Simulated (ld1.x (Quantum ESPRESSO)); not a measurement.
Pseudopotential generation for magnesium (Mg): ultrasoft, PBE, scalar-relativistic.

Mg, ultrasoft, made with ld1.x (Quantum ESPRESSO) 7.5 (PBE, scalar-relativistic). Core [He] 2s2, reference 2p6 3s1.5 3p0 (charge +0.5). Waves: 3s (bound): rcut 2.15, rcutus 2.35 bohr; 3s channel at 2 Ry: rcut 2.15, rcutus 2.35 bohr; 2p (bound): rcut 1.00, rcutus 1.20 bohr; 3p (bound, empty): rcut 1.00, rcutus 1.20 bohr; 3d channel at -0.15 Ry: rcut 1.35, rcutus 1.80 bohr; 3d channel at 0.75 Ry: rcut 1.35, rcutus 1.80 bohr. Local part: all-electron potential smoothed inside 1.15 bohr (lloc = -1). Core correction: none. Augmentation charge: built from norm-conserving waves at rcut, not smoothed further.

**Question.** Is the overlap operator S = 1 + Σ q|β⟩⟨β| positive definite (Bessel basis up to 400 Ry)?

**Answer.** Yes: its lowest eigenvalue is 0.44 (p channel).

Test run stopped at test 1 of 7 (negative rho).

A Bessel basis up to 400 Ry misses an occupied level by 0.60 Ry, so cutoffs and ghosts were not judged.

Run time: the calculation behind this took 0.98 s (wall time) on one thread (processor not recorded).
